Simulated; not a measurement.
Input file:

```yaml
crystal:
  periodic: [false, false, false]
  atoms:
    - { symbol: Al, position_ang: [-0.400689, 1.00677, -1.073127] }
    - { symbol: F, position_ang: [-1.398785, -1.859954, -0.621516] }
    - { symbol: H, position_ang: [0.197939, 0.543104, -2.45881] }
    - { symbol: H, position_ang: [-1.843743, 1.577014, -0.790327] }
    - { symbol: H, position_ang: [0.70939, -0.997031, 1.39562] }
    - { symbol: "N", position_ang: [0.793744, 1.068119, 0.379244] }
    - { symbol: H, position_ang: [-0.959782, -2.2055, 0.10266] }
    - { symbol: F, position_ang: [0.522039, -1.859161, 1.644789] }
    - { symbol: H, position_ang: [0.582145, 1.627548, 1.202355] }
    - { symbol: H, position_ang: [1.797841, 1.099091, 0.218913] }
basis:
  gaussian: { orbitals: cc-pVDZ }
hamiltonian:
  xc: cam_b3lyp
relax:
  f_tol: 0.03
  max_steps: 50
output:
  orbitals: {}
```

Launched with:

```bash
$ dft run input.yaml --threads 2 --pin off --max-ram 3072MiB --backend cpu --events-out ev --progress --plain --runs-dir out
```

Hardware: 2 threads of AMD EPYC 9R45 96-Core Processor (Zen 5) (shared host).

Task: Roughly how long does this run take, and how much memory?

Result: 12 s, with a peak of 0.23 GiB, for 13 ionic steps.
